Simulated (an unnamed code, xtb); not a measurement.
Ranking isomers of C3H4ClN3

8 gas-phase structures of C3H4ClN3, from a drawn sample of its isomers (lower ones may exist). Each was relaxed with GFN2-xTB:

A. `Cc1nc(Cl)n[nH]1`, a singlet
B. `Cc1[nH]nnc1Cl`, a singlet
C. `Cn1cc(Cl)nn1`, a singlet
D. `Cn1ncnc1Cl`, a singlet
E. `Cn1cnnc1Cl`, a singlet
F. `Cn1nncc1Cl`, a singlet
G. `Cn1cnc(Cl)n1`, a singlet
H. `Cn1ncc(Cl)n1`, a singlet

Question: Estimate their order in r2SCAN-D4/def2-SVP energy at these geometries, lowest first.

Answer: Calculated order at r2SCAN-D4/def2-SVP: A (0.0), D (6.5), G (6.6), E (16.5), H (18.8), B (19.5), F (25.4), C (25.6) kcal/mol. Less than 1 kcal/mol parts D and G; H and B; F and C, so the order within those pairs means little.

Energies above the lowest of each column, in kcal/mol; the last columns are at B3LYP-D3(BJ)/def2-SVP geometries and were run for some of them only (a dash: not run or not comparable):

```
structure  GFN2-xTB  HF/STO-3G  r2SCAN-D4/def2-SVP  B3LYP-D3(BJ)/def2-SVP  CCSD(T)/def2-SVP + ΔMP2/def2-TZVPP
        A       0.4        0.0                 0.0                    0.0                                 0.0
        D       0.0        5.1                 6.5                    5.8                                 6.5
        G       0.4        4.8                 6.6                    5.9                                 6.2
        E       4.9       10.3                16.5                   14.9                                   –
        H      12.4       14.4                18.8                   18.4                                   –
        B      18.5       13.6                19.5                   18.8                                   –
        F      16.8       18.2                25.4                      –                                   –
        C      17.5       17.6                25.6                      –                                   –
```

CCSD(T)/def2-SVP + ΔMP2/def2-TZVPP puts A lowest of those it was run on; GFN2-xTB picks D. CCSD(T)/def2-SVP + ΔMP2/def2-TZVPP orders those it was run on as A (0.0), G (6.2), D (6.5) kcal/mol. Less than 1 kcal/mol parts G and D, so the order within that pair means little. Frequencies (GFN2-xTB) were run for A, D, G alone. ΔMP2 is the change of the MP2 energy from the smaller to the larger basis.

Over these structures GFN2-xTB departs from r2SCAN-D4/def2-SVP by 2.8 kcal/mol on average once a common shift is removed. The r2SCAN-D4/def2-SVP energy: about 2.4 s on a shared host (unnamed code).

Hardware for the timed runs behind this: 2 threads of Intel Xeon at 2.7 GHz. The machines were shared, and the unnamed code was a development build.
